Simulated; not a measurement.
Values are calculated unless marked as measured or tabulated.
All-electron atom: Ac LXXXI in [He] 2s2 2p5. Code: a radial shooting solver on a logarithmic mesh with Libxc functionals. Model: scalar-relativistic Kohn-Sham, PBE, spin-unpolarised, spherical densities, point nucleus.

Radial electron density D(r) = 4 pi r^2 rho(r):

```
   r/bohr * D(r) (the largest magnitude, 123, reaches the edge; | marks zero)
  0.00144 |            *
 0.001731 |               *
 0.002097 |                    *
 0.002521 |                        *
  0.00303 |                             *
 0.003672 |                                   *
 0.004413 |                                         *
 0.005305 |                                              *
 0.006428 |                                                   *
 0.007726 |                                                     *
 0.009287 |                                                      *
  0.01125 |                                                    *
  0.01353 |                                                *
  0.01639 |                                           *
   0.0197 |                                        *
  0.02368 |                                        *
  0.02869 |                                            *
  0.03449 |                                                  *
  0.04146 |                                                      *
  0.05023 |                                                     *
  0.06038 |                                            *
  0.07258 |                               *
  0.08794 |                *
   0.1057 |      *
   0.1281 | *
    0.154 *
   0.1851 *
```

D(r) has 2 maxima, at r = 0.00878, 0.0442 bohr, and minima at 0.0217 bohr, inside which lie 2.06 electrons.

The run behind this took 0.05 s of wall time on one thread (processor not recorded).
